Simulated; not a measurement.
`FBC(F)Cl` + `OC(F)(F)F` → `FBOC(F)(F)F` + `FCCl` at 400 K and 1 bar (ligand exchange at a B–C bond).

Computed with an electronic-structure code on PBE0-D4/def2-TZVP structures; ΔE is electronic, products minus reactants. CCSD(T)/CBS adds triple-zeta CCSD(T) − MP2 to the extrapolated MP2 energy (def2 sets, frozen cores). This one scheme is used for every species. One conformer a species, not always the lowest.

```
      species  CCSD(T)/CBS energy (Eh)  H − E (kJ/mol)  S (J/(mol·K))
   `FBC(F)Cl`               -723.44862           120.8          344.5
  `OC(F)(F)F`               -413.21409            98.5          312.1
`FBOC(F)(F)F`               -537.90160           123.6          371.5
       `FCCl`               -598.81139            98.2          279.0
```

H − E and S are ideal-gas, rigid-rotor, harmonic terms from PBE0-D4/def2-TZVP, for one conformer and one mirror image of each species. 1 Eh = 2625.50 kJ/mol, R = 8.31446 J/(mol·K).

Problem. By hand: ΔE, ΔH, ΔS and ΔG.

Solution. ΔE = (-537.90160) + (-598.81139) − (-723.44862) − (-413.21409) = -0.05028 Eh = -132.0 kJ/mol. Δ(H − E) = 123.6 + 98.2 − 120.8 − 98.5 = 2.5, so ΔH = -129.5 kJ/mol. ΔS = 371.5 + 279.0 − 344.5 − 312.1 = -6.1 J/(mol·K). ΔG = -129.5 − 400 × (-6.1)/1000 = -127.1 kJ/mol.

Problem. By hand: the equilibrium constant, and the temperature at which ΔG would vanish if ΔH and ΔS stayed fixed.

Solution. log₁₀ K = −ΔG/(RT ln 10) = 16.6. ΔG = 0 at ΔH/ΔS = 21230 K, far beyond where these terms or the molecules hold.

The number of gas molecules stays the same, so ΔS is small and ΔH decides. A doubt of 5 kJ/mol in ΔE shifts log₁₀ K by 0.7 here. Other conformers and mirror images would add mixing entropy, several J/(mol·K) or more a flexible species. These are equilibria of isolated gas molecules and say nothing of rates. Largest T1 diagnostic: 0.013 (customary marks: 0.02 for closed shells, 0.045 for open ones).

Wall-clock times of runs on species here (5 to 8 atoms): PBE0-D4/def2-TZVP relaxation (3 runs), 16 to 43 s each; PBE0-D4/def2-TZVP vibrational analysis (4 runs), 9.5 s to 1.9 min each. They ran on 2 to 4 threads of various Arm Neoverse and Intel Xeon processors (where recorded). Some hosts were shared, and the program was a development build.
